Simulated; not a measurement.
Basis sets compared for C₁₂H₂₄O₁₈Sn₆ (started as a model of: [RSn(O)(O2CR')]6, R = H, R' = Me). Total charge 0; singlet. Geometry PBE-D4/def2-SVP. The program on 4 threads of AMD EPYC 7R13 on a shared host and a share (37 GiB) of an NVIDIA H100 80GB HBM3; times are rough, and most runs start from earlier orbitals.

```xyz
60

Sn    2.526   -0.015    0.251
O     1.322    1.700   -0.117
Sn   -0.505    2.383    0.733
O    -1.430    0.622    1.485
Sn   -0.660   -1.261    2.105
O     1.190   -1.454    1.071
O     1.430   -0.621   -1.483
Sn    0.660    1.262   -2.104
O    -1.189    1.454   -1.070
Sn   -2.526    0.015   -0.250
O    -1.322   -1.700    0.118
Sn    0.505   -2.383   -0.732
O     3.995    0.918   -1.096
O     2.703    1.691   -2.802
C     3.817    1.490   -2.219
C     5.053    2.014   -2.918
O     3.885   -1.708   -0.109
O     2.490   -3.318   -0.911
C     3.632   -2.864   -0.578
C     4.805   -3.809   -0.729
O    -0.182    4.223   -0.433
O     0.522    3.432   -2.448
C     0.189    4.361   -1.643
C     0.206    5.772   -2.190
O    -2.490    3.318    0.911
O    -3.885    1.709    0.109
C    -3.632    2.865    0.577
C    -4.805    3.810    0.724
O    -2.703   -1.691    2.803
O    -3.995   -0.918    1.097
C    -3.817   -1.491    2.220
C    -5.052   -2.017    2.917
O    -0.521   -3.431    2.449
O     0.183   -4.222    0.434
C    -0.189   -4.360    1.644
C    -0.207   -5.771    2.191
H     3.375    0.480    1.662
H     5.936    1.405   -2.652
H     4.897    2.040   -4.011
H     5.234    3.053   -2.572
H     4.872   -4.431    0.188
H     4.644   -4.488   -1.585
H     5.749   -3.245   -0.836
H     0.060    3.103    2.187
H     0.944    5.863   -3.007
H    -0.798    5.997   -2.604
H     0.411    6.497   -1.381
H    -4.875    4.425   -0.197
H    -5.748    3.246    0.838
H    -4.642    4.496    1.576
H    -0.106   -0.886    3.688
H    -5.936   -1.408    2.652
H    -5.233   -3.055    2.569
H    -4.897   -2.045    4.011
H    -0.953   -5.864    3.000
H    -0.400   -6.498    1.381
H     0.793   -5.992    2.618
H     0.106    0.886   -3.687
H    -3.374   -0.480   -1.661
H    -0.060   -3.103   -2.186
```

In the def2 sets Sn takes a core potential; there is no spin–orbit coupling. Single mean-field runs in def2-SVP, def2-TZVP are fitted with def2-universal-jkfit.

Binding counts from free atoms (Sn triplet, O triplet, C triplet, H doublet) in the same basis, without a counterpoise term.

```
                         level  functions  energy (Eh)  HOMO (eV)  LUMO (eV)  binding per atom (eV)  wall time
               PBE-D4/def2-SVP        696   -3108.9144      -6.28      -2.14                   4.54      4.5 s
PBE0-D4/def2-SVP (with forces)        696   -3108.9501      -7.92      -1.35                   4.37      8.1 s
```

(1) Estimate the rows for PBE-D4/def2-TZVP, PBE0-D4/def2-TZVP.

Answers

(1) 
| level | functions | energy (Eh) | HOMO (eV) | LUMO (eV) | binding per atom (eV) | wall time |
| --- | --- | --- | --- | --- | --- | --- |
| PBE-D4/def2-TZVP | 1374 | -3111.0841 | -6.41 | -2.27 | 4.48 | 8.6 s |
| PBE0-D4/def2-TZVP | 1374 | -3111.1059 | -7.92 | -1.43 | 4.32 | 17 s |
